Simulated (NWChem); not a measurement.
|  | SMILES | formula | geometry optimised at |
|---|---|---|---|
| A | [SH][Be][I] | BeHSI | PBE0/def2-SVP |
| B | S[Se]I | HSeSI | PBE0/def2-SVP |
| C | [OH][Zn][OH] | ZnH2O2 | PBE0/def2-SVP |
| D | [SH][Cd][I] | CdHSI | PBE0/def2-SVP |

Question: Rank by vertical ionisation energy (ΔSCF), lowest first, as NWChem gives it at CAM-B3LYP/def2-SVP; def2 core potentials past Kr. Flexible species stand in one conformer each, which need not be the lowest.

Answer: B (8.96 eV), D (9.50 eV), A (9.89 eV), C (10.59 eV)
